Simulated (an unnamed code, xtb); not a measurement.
GFN2-xTB against CCSD(T) for GaH3, multiplicity 1. Each level is taken at its own relaxed geometries (xtb for GFN2-xTB; the unnamed code for the rest; where no basis is named, def2-TZVP; correlated levels with the program's default frozen cores; DFT functionals carry a dispersion term only where D3 is named).

The structure compared is the lowest at CCSD(T) among those that both levels reach and that pass the checks made (modes over 15 cm⁻¹, clear bonding, no singlet with degenerate open orbitals and, where defined, T1 under 0.022 for singlets or 0.03 for open shells and <S²> within 0.1 of the pure value). Its geometry at CCSD(T):

```xyz
4

Ga     0.0000     0.0000     0.0000
H      1.5662     0.0000     0.0000
H     -0.7831     1.3563     0.0000
H     -0.7831    -1.3563     0.0000
```
Charge 0, spin multiplicity 1.

| quantity | GFN2-xTB | HF | MP2 | CCSD(T) | GFN2-xTB − CCSD(T) |
|---|---|---|---|---|---|
| mean Ga–H bond (Å) | 1.567 | 1.576 | 1.556 | 1.566 | 0.000 |
| highest mode (cm⁻¹) | 1677 | 2046 | 2049 | 1998 | -321 |
| harmonic zero-point energy (kcal/mol) | 9.70 | 12.09 | 12.11 | 11.81 | -2.11 |

The ab initio and DFT runs are restricted. Only some starts were tried; other isomers or loose complexes may lie lower. Modes are matched by rank, not by symmetry. 

CCSD(T) is a level with limits of its own, so these are differences from it and not errors. Atoms up to krypton are treated without relativity. Differences are taken before rounding.
Bonds are judged by distance (1.2 times the sum of covalent radii, 1.32 for bridging hydrogen, 1.5 where pieces are held stiffly; atoms across a flat four-ring of two O, N, S or halogen bridges, and doubly bridged s-block atoms, are not joined).
